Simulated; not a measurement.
Results at the PBE0-D4/def2-TZVP geometry: LUMO energy (ωB97M-V/def2-TZVPP) 0.89 eV; HOMO–LUMO gap (B3LYP/def2-TZVPP) 4.65 eV; LUMO energy (PBE0/def2-TZVPP) -1.47 eV.

Each molecule was computed in one conformer, which needn't be the lowest.

**Question.** Which molecule gave them?
A. `BO[SiH](O)F`
B. `NC[SiH](Cl)I`
C. `N#COCF`
D. `NC(F)=C=O`

**Answer.** D. The others give `NC[SiH](Cl)I`: 1.33, 6.27, -0.50; `N#COCF`: 2.30, 9.07, 0.58; `BO[SiH](O)F`: 1.12, 7.45, -0.79.

B3LYP here is the variant with VWN-RPA as its local correlation; programs differ in this.

Wall-clock times of runs on species here: PBE0-D4/def2-TZVP vibrational analysis (3 runs), 87 s to 2.8 min each. They ran on 2 to 4 threads of Arm Neoverse V1 or Arm Neoverse V2. Shared hosts; development build.
